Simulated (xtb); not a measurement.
xtb input (GFN2-xTB):

```bash
xtb mol.xyz --gfn 2 --sp --chrg 0 --uhf 1
```
mol.xyz:
```
15

C      2.57752244     0.63598928    -0.54524927
C      1.38588722    -0.20121660    -0.09093055
C      0.06851117     0.55041933    -0.21313557
C     -1.14645441    -0.24911581     0.22994921
O     -1.04735876    -1.40345421     0.64788357
C     -2.43159908     0.38528533     0.14753693
H      2.67304346     1.54724908     0.05063312
H      2.47653898     0.93586628    -1.59141878
H      3.51047548     0.07830830    -0.44925529
H      1.32669209    -1.12191572    -0.67527133
H      1.52062782    -0.51852506     0.94531527
H     -0.09646643     0.87234951    -1.24834479
H      0.09764804     1.47629630     0.37373550
H     -2.54621660     1.39818871    -0.21587963
H     -3.30667675    -0.16835281     0.45839282
```

Output:

```
-----------------------------------------------------------
     |                   =====================                   |
     |                           x T B                           |
     |                   =====================                   |
     |                         S. Grimme                         |
     |          Mulliken Center for Theoretical Chemistry        |
     |                    University of Bonn                     |
      -----------------------------------------------------------

   xtb is free software: you can redistribute it and/or modify it under
   the terms of the GNU Lesser General Public License as published by
   the Free Software Foundation, either version 3 of the License, or
   (at your option) any later version.

   xtb is distributed in the hope that it will be useful,
   but WITHOUT ANY WARRANTY; without even the implied warranty of
   MERCHANTABILITY or FITNESS FOR A PARTICULAR PURPOSE.  See the
   GNU Lesser General Public License for more details.

   Cite this work as:
   * C. Bannwarth, E. Caldeweyher, S. Ehlert, A. Hansen, P. Pracht,
     J. Seibert, S. Spicher, S. Grimme, WIREs Comput. Mol. Sci., 2020, 11,
     e01493. DOI: 10.1002/wcms.1493

   for GFN2-xTB:
   * C. Bannwarth, S. Ehlert and S. Grimme., J. Chem. Theory Comput., 2019,
     15, 1652-1671. DOI: 10.1021/acs.jctc.8b01176
   for GFN1-xTB:
   * S. Grimme, C. Bannwarth, P. Shushkov, J. Chem. Theory Comput., 2017,
     13, 1989-2009. DOI: 10.1021/acs.jctc.7b00118
   for GFN0-xTB:
   * P. Pracht, E. Caldeweyher, S. Ehlert, S. Grimme, ChemRxiv, 2019, preprint.
     DOI: 10.26434/chemrxiv.8326202.v1
   for GFN-FF:
   * S. Spicher and S. Grimme, Angew. Chem. Int. Ed., 2020, 59, 15665-15673.
     DOI: 10.1002/anie.202004239

   for ALPB and GBSA implicit solvation:
   * S. Ehlert, M. Stahn, S. Spicher, S. Grimme, J. Chem. Theory Comput.,
     2021, 17, 4250-4261. DOI: 10.1021/acs.jctc.1c00471

   for ddCOSMO and CPCM-X implicit solvation:
   * M. Stahn, S. Ehlert, S. Grimme, J. Phys. Chem. A,
     2023, XX, XXXX-XXXX. DOI: 10.1021/acs.jpca.3c04382

   for DFT-D4:
   * E. Caldeweyher, C. Bannwarth and S. Grimme, J. Chem. Phys., 2017,
     147, 034112. DOI: 10.1063/1.4993215
   * E. Caldeweyher, S. Ehlert, A. Hansen, H. Neugebauer, S. Spicher,
     C. Bannwarth and S. Grimme, J. Chem. Phys., 2019, 150, 154122.
     DOI: 10.1063/1.5090222
   * E. Caldeweyher, J.-M. Mewes, S. Ehlert and S. Grimme, Phys. Chem. Chem. Phys.
     2020, 22, 8499-8512. DOI: 10.1039/D0CP00502A

   for sTDA-xTB:
   * S. Grimme and C. Bannwarth, J. Chem. Phys., 2016, 145, 054103.
     DOI: 10.1063/1.4959605

   in the mass-spec context:
   * V. Asgeirsson, C. Bauer and S. Grimme, Chem. Sci., 2017, 8, 4879.
[...]
           -------------------------------------------------
          |                Property Printout                |
           -------------------------------------------------

    * Orbital Energies and Occupations

         #    Occupation            Energy/Eh            Energy/eV
      -------------------------------------------------------------
         1        2.0000           -0.6992705             -19.0281
       ...           ...                  ...                  ...
         6        2.0000           -0.5627152             -15.3123
         7        2.0000           -0.5392170             -14.6728
         8        2.0000           -0.5375541             -14.6276
         9        2.0000           -0.5208292             -14.1725
        10        2.0000           -0.5040862             -13.7169
        11        2.0000           -0.4913655             -13.3707
        12        2.0000           -0.4815678             -13.1041
        13        2.0000           -0.4674972             -12.7212
        14        2.0000           -0.4591123             -12.4931
        15        2.0000           -0.4432843             -12.0624
        16        2.0000           -0.4296872             -11.6924
        17        1.9983           -0.3973736             -10.8131
        18        1.0017           -0.3852532             -10.4833 (HOMO)
        19                         -0.2116499              -5.7593 (LUMO)
        20                          0.0463895               1.2623
        21                          0.1111502               3.0246
        22                          0.1261506               3.4327
        23                          0.1289574               3.5091
        24                          0.1512969               4.1170
        25                          0.1543734               4.2007
        26                          0.1795266               4.8852
        27                          0.2060309               5.6064
        28                          0.2106567               5.7323
        29                          0.2384776               6.4893
       ...                                ...                  ...
        33                          0.5769957              15.7009
      -------------------------------------------------------------
                  HL-Gap            0.1736033 Eh            4.7240 eV
             Fermi-level           -0.3448825 Eh           -9.3847 eV

     #   Z          covCN         q      C6AA      α(0)
     1   6 C        3.750    -0.103    22.530     6.769
     2   6 C        3.801    -0.048    21.434     6.592
     3   6 C        3.803    -0.081    22.051     6.685
     4   6 C        2.812     0.221    23.339     7.915
     5   8 O        0.858    -0.370    21.083     6.156
     6   6 C        2.835    -0.082    30.031     8.980
     7   1 H        0.924     0.033     2.545     2.495
     8   1 H        0.924     0.033     2.545     2.495
     9   1 H        0.924     0.038     2.482     2.464
    10   1 H        0.924     0.048     2.345     2.395
    11   1 H        0.924     0.048     2.345     2.395
    12   1 H        0.924     0.054     2.274     2.358
    13   1 H        0.924     0.054     2.274     2.358
    14   1 H        0.925     0.067     2.116     2.275
    15   1 H        0.926     0.088     1.900     2.155

 Mol. C6AA /au·bohr⁶  :       1810.609637
 Mol. C8AA /au·bohr⁸  :      39545.329237
 Mol. α(0) /au        :         64.487010

Wiberg/Mayer (AO) data.
largest (>0.10) Wiberg bond orders for each atom

 ---------------------------------------------------------------------------
     #   Z sym  total        # sym  WBO       # sym  WBO       # sym  WBO
 ---------------------------------------------------------------------------
     1   6 C    3.996 --     2 C    1.019     8 H    0.987     7 H    0.987
                             9 H    0.987
     2   6 C    3.994 --     1 C    1.019     3 C    1.012    11 H    0.973
                            10 H    0.973
     3   6 C    3.996 --     2 C    1.012     4 C    0.983    12 H    0.950
                            13 H    0.950
     4   6 C    3.947 --     5 O    1.676     6 C    1.254     3 C    0.983
     5   8 O    1.994 --     4 C    1.676     6 C    0.196
     6   6 C    3.448 --     4 C    1.254    14 H    0.981    15 H    0.976
                             5 O    0.196
     7   1 H    0.999 --     1 C    0.987
     8   1 H    0.999 --     1 C    0.987
     9   1 H    0.998 --     1 C    0.987
    10   1 H    0.998 --     2 C    0.973
    11   1 H    0.998 --     2 C    0.973
    12   1 H    0.997 --     3 C    0.950
    13   1 H    0.997 --     3 C    0.950
    14   1 H    0.995 --     6 C    0.981
    15   1 H    0.992 --     6 C    0.976
 ---------------------------------------------------------------------------

Topologies differ in total number of bonds
Writing topology from bond orders to xtbtopo.mol

molecular dipole:
                 x           y           z       tot (Debye)
 q only:       -0.055       1.026      -0.375
   full:       -0.134       1.262      -0.454       3.425
molecular quadrupole (traceless):
                xx          xy          yy          xz          yz          zz
 q only:        4.415      -3.406      -3.306       0.682       1.458      -1.109
Note: The following floating-point exceptions are signalling: IEEE_UNDERFLOW_FLAG IEEE_DENORMAL
normal termination of xtb
  q+dip:        4.867      -4.049      -3.793       0.889       1.784      -1.074
   full:        4.475      -3.940      -4.249       1.023       2.340      -0.226

           -------------------------------------------------
          | TOTAL ENERGY              -19.273908861834 Eh   |
          | GRADIENT NORM               0.018152346029 Eh/α |
          | HOMO-LUMO GAP               4.723986357643 eV   |
           -------------------------------------------------

------------------------------------------------------------------------
------------------------------------------------------------------------
 total:
 SCF:
```
